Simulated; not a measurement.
Species: the iodine ion I18+. Configuration: [Ar] 3d10 4s2 4p5.

Calculated with a radial shooting solver on a logarithmic mesh with Libxc functionals: Dirac Kohn-Sham, relativistic LDA (MacDonald-Vosko exchange, VWN5 correlation), spin-unpolarised, spherical densities, finite nucleus; open shells fill j = l - 1/2 first; Fermi nuclear charge, rms radius 4.75 fm.

Energy parts (eV):
total: -189775.288
kinetic: 200789.205
electron-nucleus: -444360.407
Hartree: 57834.846
exchange-correlation: -4038.932

Orbitals (lengths in bohr, moments of r in powers of bohr):
[
 {"orbital": "1s1/2", "occ.": "2", "eigenvalue (eV)": "-33241.77", "<r>": "0.02733", "<r^4>": "2.680e-06", "small-component weight": "3.78e-02"},
 {"orbital": "2s1/2", "occ.": "2", "eigenvalue (eV)": "-5544.748", "<r>": "0.1170", "<r^4>": "0.0004527", "small-component weight": "8.11e-03"},
 {"orbital": "2p1/2", "occ.": "2", "eigenvalue (eV)": "-5239.677", "<r>": "0.09862", "<r^4>": "0.0002880", "small-component weight": "8.15e-03"},
 {"orbital": "2p3/2", "occ.": "4", "eigenvalue (eV)": "-4943.528", "<r>": "0.1043", "<r^4>": "0.0003451", "small-component weight": "7.74e-03"},
 {"orbital": "3s1/2", "occ.": "2", "eigenvalue (eV)": "-1478.154", "<r>": "0.3124", "<r^4>": "0.01886", "small-component weight": "2.44e-03"},
 {"orbital": "3p1/2", "occ.": "2", "eigenvalue (eV)": "-1351.425", "<r>": "0.3019", "<r^4>": "0.01777", "small-component weight": "2.39e-03"},
 {"orbital": "3p3/2", "occ.": "4", "eigenvalue (eV)": "-1294.531", "<r>": "0.3131", "<r^4>": "0.02035", "small-component weight": "2.28e-03"},
 {"orbital": "3d3/2", "occ.": "4", "eigenvalue (eV)": "-1071.140", "<r>": "0.2824", "<r^4>": "0.01599", "small-component weight": "2.17e-03"},
 {"orbital": "3d5/2", "occ.": "6", "eigenvalue (eV)": "-1058.967", "<r>": "0.2859", "<r^4>": "0.01668", "small-component weight": "2.14e-03"},
 {"orbital": "4s1/2", "occ.": "2", "eigenvalue (eV)": "-584.3257", "<r>": "0.6787", "<r^4>": "0.3754", "small-component weight": "8.59e-04"},
 {"orbital": "4p1/2", "occ.": "2", "eigenvalue (eV)": "-536.2814", "<r>": "0.6902", "<r^4>": "0.4128", "small-component weight": "8.17e-04"},
 {"orbital": "4p3/2", "occ.": "3", "eigenvalue (eV)": "-521.7211", "<r>": "0.7085", "<r^4>": "0.4565", "small-component weight": "7.90e-04"},
 {"orbital": "4d3/2", "occ.": "0", "eigenvalue (eV)": "-441.3118", "<r>": "0.7283", "<r^4>": "0.5420", "small-component weight": "7.02e-04"},
 {"orbital": "4d5/2", "occ.": "0", "eigenvalue (eV)": "-438.4254", "<r>": "0.7336", "<r^4>": "0.5568", "small-component weight": "6.95e-04"},
 {"orbital": "5s1/2", "occ.": "0", "eigenvalue (eV)": "-308.4333", "<r>": "1.222", "<r^4>": "3.742", "small-component weight": "4.13e-04"}
]

The highest occupied level is 4p3/2 at -521.72 eV. The electron density at the nucleus is 2.463e+05 e/bohr^3. Summed over all electrons, <r^2> = 5.766 bohr^2, which gives a Langevin (diamagnetic) susceptibility term of -4.57 x 10^-6 cm^3/mol.

Timing: the calculation behind this took 0.1 s of wall time on one thread (processor not recorded).
